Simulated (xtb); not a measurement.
CH$_{3}$, charge +1, singlet, from a rough starting geometry (a state made from the parent by changing its charge); GFN2-xTB (xtb).

xtb was given this input:
```
$ xtb mol.xyz --gfn 2 --chrg 1 --opt vtight --json

# file mol.xyz
4

C     -0.03777222    -0.04480160     0.03064059
H      1.06730091    -0.18529724    -0.00935048
H     -0.72172940    -0.78276328    -0.01493419
H     -0.32549290     1.01931026    -0.00858291
```

Question: Write the output that xtb gives for this input, abridged.

Answer: 
```
   ID    Z sym.   atoms
    1    6 C      1
    2    1 H      2-4

           -------------------------------------------------
          |                Calculation Setup                |
           -------------------------------------------------

           -------------------------------------------------
          |                 G F N 2 - x T B                 |
           -------------------------------------------------

          ...................................................
          :                      SETUP                      :
          :.................................................:
          :  # basis functions                   7          :
          :  # atomic orbitals                   7          :
          :  # shells                            5          :
          :  # electrons                         6          :
          :  max. iterations                   250          :
          :  Hamiltonian                  GFN2-xTB          :
          :  restarted?                      false          :
          :  GBSA solvation                  false          :
          :  PC potential                    false          :
          :  electronic temp.          300.0000000     K    :
          :  accuracy                    1.0000000          :
          :  -> integral cutoff          0.2500000E+02      :
          :  -> integral neglect         0.1000000E-07      :
          :  -> SCF convergence          0.1000000E-05 Eh   :
          :  -> wf. convergence          0.1000000E-03 e    :
          :  Broyden damping             0.4000000          :
          :  net charge                          1          :
          :  unpaired electrons                  0          :
          ...................................................

 iter      E             dE          RMSdq      gap      omega  full diag
   1     -3.0630741 -0.306307E+01  0.118E+01    2.90       0.0  T
   2     -3.0723535 -0.927932E-02  0.719E+00    2.38       1.0  T
   3     -3.0726694 -0.315952E-03  0.526E-01    1.98       1.0  T
   4     -3.0731142 -0.444787E-03  0.166E-01    2.09       1.0  T
   5     -3.0730872  0.269924E-04  0.120E-01    2.05       1.0  T
   6     -3.0731238 -0.365434E-04  0.775E-03    2.08       6.5  T
   7     -3.0731239 -0.946244E-07  0.117E-03    2.08      42.6  T
   8     -3.0731239 -0.209998E-08  0.985E-05    2.08     507.7  T
   9     -3.0731239 -0.345901E-11  0.127E-05    2.08    3940.5  T

   *** convergence criteria satisfied after 9 iterations ***

         :::::::::::::::::::::::::::::::::::::::::::::::::::::
         ::                     SUMMARY                     ::
         :::::::::::::::::::::::::::::::::::::::::::::::::::::
         :: total energy              -3.012509019437 Eh    ::
         :: gradient norm              0.107357967662 Eh/a0 ::
         :: HOMO-LUMO gap              2.077554166336 eV    ::
         ::.................................................::
         :: SCC energy                -3.073123852973 Eh    ::
         :: -> isotropic ES            0.158697086739 Eh    ::
         :: -> anisotropic ES         -0.022961891449 Eh    ::
         :: -> anisotropic XC          0.015886097511 Eh    ::
         :: -> dispersion             -0.000209060660 Eh    ::
         :: repulsion energy           0.060614833536 Eh    ::
         :: add. restraining           0.000000000000 Eh    ::
         :: total charge               1.000000000000 e     ::
         :::::::::::::::::::::::::::::::::::::::::::::::::::::

      -----------------------------------------------------------
     |                   =====================                   |
     |                        A N C O P T                        |
     |                   =====================                   |
     |               Approximate Normal Coordinate               |
     |                Rational Function Optimizer                |
[...]
 * total energy  :    -3.0125090 Eh     change       -0.3286260E-12 Eh
 * total energy  :    -3.0104310 Eh     change        0.2078065E-02 Eh
 * total energy  :    -3.0148423 Eh     change       -0.4411382E-02 Eh
 * total energy  :    -3.0192962 Eh     change       -0.4453856E-02 Eh
 * total energy  :    -3.0193467 Eh     change       -0.5048549E-04 Eh
 * total energy  :    -3.0193574 Eh     change       -0.1068891E-04 Eh
 * total energy  :    -3.0193595 Eh     change       -0.2147412E-05 Eh
 * total energy  :    -3.0193596 Eh     change       -0.7800859E-07 Eh
   *** GEOMETRY OPTIMIZATION CONVERGED AFTER 8 ITERATIONS ***
[...]
         :::::::::::::::::::::::::::::::::::::::::::::::::::::
         :: total energy              -3.019359592424 Eh    ::
         :: gradient norm              0.000075277923 Eh/a0 ::
         :: HOMO-LUMO gap              2.234804087242 eV    ::
         ::.................................................::
         :: SCC energy                -3.065132908038 Eh    ::
         :: -> isotropic ES            0.156503891264 Eh    ::
         :: -> anisotropic ES         -0.024183014635 Eh    ::
         :: -> anisotropic XC          0.016606459927 Eh    ::
         :: -> dispersion             -0.000208222254 Eh    ::
         :: repulsion energy           0.045773315613 Eh    ::
         :: add. restraining           0.000000000000 Eh    ::
         :: total charge               1.000000000000 e     ::
         :::::::::::::::::::::::::::::::::::::::::::::::::::::

           -------------------------------------------------
          |                Property Printout                |
           -------------------------------------------------

    * Orbital Energies and Occupations

         #    Occupation            Energy/Eh            Energy/eV
      -------------------------------------------------------------
         1        2.0000           -0.9470941             -25.7717
         2        2.0000           -0.8397101             -22.8497
         3        2.0000           -0.8396696             -22.8486 (HOMO)
         4                         -0.7575421             -20.6138 (LUMO)
         5                         -0.2517146              -6.8495
         6                         -0.0998255              -2.7164
         7                         -0.0994992              -2.7075
      -------------------------------------------------------------
                  HL-Gap            0.0821275 Eh            2.2348 eV
             Fermi-level           -0.7986059 Eh          -21.7312 eV

     #   Z          covCN         q      C6AA      α(0)
     1   6 C        2.768     0.094    25.901     8.335
     2   1 H        0.923     0.302     0.702     1.311
     3   1 H        0.923     0.302     0.702     1.311
     4   1 H        0.923     0.302     0.702     1.311

 Mol. C6AA /au·bohr⁶  :         57.780666
 Mol. C8AA /au·bohr⁸  :       1303.398813
 Mol. α(0) /au        :         12.266913

Wiberg/Mayer (AO) data.
largest (>0.10) Wiberg bond orders for each atom

 ---------------------------------------------------------------------------
     #   Z sym  total        # sym  WBO       # sym  WBO       # sym  WBO
 ---------------------------------------------------------------------------
     1   6 C    2.723 --     4 H    0.908     3 H    0.908     2 H    0.908
     2   1 H    0.909 --     1 C    0.908
     3   1 H    0.909 --     1 C    0.908
     4   1 H    0.909 --     1 C    0.908
 ---------------------------------------------------------------------------

Topologies differ in total number of bonds
Writing topology from bond orders to xtbtopo.mol

molecular dipole:
                 x           y           z       tot (Debye)
 q only:       -0.008       0.003      -0.001
   full:       -0.008       0.003      -0.001       0.023
molecular quadrupole (traceless):
                xx          xy          yy          xz          yz          zz
 q only:        0.985      -0.000       0.983       0.006       0.008      -1.967
  q+dip:        1.530      -0.000       1.525       0.009       0.013      -3.055
   full:        0.612      -0.000       0.608       0.004       0.005      -1.220

optimized geometry written to: xtbopt.xyz

           -------------------------------------------------
          | TOTAL ENERGY               -3.019359592424 Eh   |
          | GRADIENT NORM               0.000075277923 Eh/α |
          | HOMO-LUMO GAP               2.234804087242 eV   |
           -------------------------------------------------

normal termination of xtb
```
